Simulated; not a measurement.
Calculated with an electronic-structure code (gas phase, PBE0-D4/def2-TZVP geometries, no zero-point term in ΔE). CBS: MP2 limit from def2 TZ/QZ plus the TZ coupled-cluster correction, frozen cores. This one scheme is used for every species. Functionals use def2-TZVPP. B3LYP here is the variant with VWN-RPA as its local correlation; programs differ in this. Each species was taken in one conformer, which may not be the lowest.

Reaction (cleavage of the Si–B bond): `CB(F)[SiH2][AlH2]` + PH₃ → `[AlH2][SiH2]P` + `CBF`

```tsv
level	ΔE (kJ/mol)	difference from CCSD(T)/CBS
PBE-D4	-30.6	7.2
r2SCAN-D4	-33.1	4.7
PBE0-D4	-35.0	2.8
B3LYP-D4	-34.7	3.1
ωB97M-V	-36.0	1.8
PBE	-30.8	7.0
r2SCAN	-33.5	4.3
B3LYP	-34.8	3.0
HF/def2-TZVPP	-43.3	-5.5
SCS-MP2/def2-TZVPP	-40.3	-2.5
CCSD/def2-TZVPP	-35.3	2.5
HF/def2-QZVPP	-43.9	-6.1
MP2/def2-QZVPP	-43.6	-5.8
SCS-MP2/def2-QZVPP	-42.4	-4.6
MP2/CBS(def2)	-44.9	-7.1
CCSD/CBS(def2)	-38.7	-0.9
CCSD(T)/CBS	-37.8	0
```

Largest T1 diagnostic among the species: 0.014.

From PBE to PBE0 (25 % exact exchange), in def2-TZVPP and without D4, ΔE moves by −4.6 kJ/mol.

CCSD(T)/CBS has its own doubt, a few kJ/mol and more with outer-core shells, so smaller differences from it don't rank the levels.

Wall-clock times of runs on species here (4 to 12 atoms): PBE0-D4/def2-TZVPP single point (4 runs), 0.65 to 2.8 s each on 2 to 4 threads; PBE0-D4/def2-TZVP vibrational analysis (3 runs), 8.5 to 72 s each on 2 threads. They ran on various AMD EPYC, Arm Neoverse and Intel Xeon processors (where recorded). Some hosts were shared, so the times are rough. The program was a development build.
